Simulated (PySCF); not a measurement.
Al2(mu-OMe)2(H)4 (C2H10Al2O2), SMILES C[O][AlH2].[AlH2][O]C (of the two monomers; the molecule is their bridged dimer), neutral, multiplicity 1. Atoms are numbered in the order given.

```xyz
16

Al     0.0000     0.0000     1.4340
Al     0.0000     0.0000    -1.4340
O     -1.2006    -0.2250     0.0000
C     -2.6049     0.0290     0.0000
H     -2.8887     0.6156     0.8988
H     -3.1702    -0.9262     0.0000
H     -2.8887     0.6156    -0.8988
H     -0.4055     1.3415     2.2089
H      0.4055    -1.3415     2.2089
O      1.2006     0.2250     0.0000
C      2.6049    -0.0290     0.0000
H      2.8887    -0.6156    -0.8988
H      2.8887    -0.6156     0.8988
H      3.1702     0.9262     0.0000
H     -0.4055     1.3415    -2.2089
H      0.4055    -1.3415    -2.2089
```
Charge 0, spin multiplicity 1.

The structure is a stationary point at PBE-D3(BJ)/def2-SVP. The isomer is the one that the SMILES or the coordinates give; other isomers of the formula were not compared.

Two levels are set side by side: PBE/pcSseg-1 (PySCF) and HF/pcSseg-1 (PySCF). GIAO shifts against H2O (¹⁷O), TMS (¹H), TMS (¹³C) at the same level; non-relativistic, no solvent, atoms listed together averaged. Differences are taken from unrounded values.

```tsv
quantity	HF	PBE	PBE minus HF
δ(¹⁷O) of O3, O10 (ppm)	-11.4	24.5	35.8
δ(¹³C) of C4, C11 (ppm)	51.5	58.0	6.5
δ(¹H) of H5, H6, H7, H12, H13, H14 (ppm)	4.16	4.30	0.14
δ(¹H) of H8, H9, H15, H16 (ppm)	4.20	4.80	0.60
```

Rough cost on one machine, each run with all the roots and properties that it gave: HF against PBE within a factor of 2.
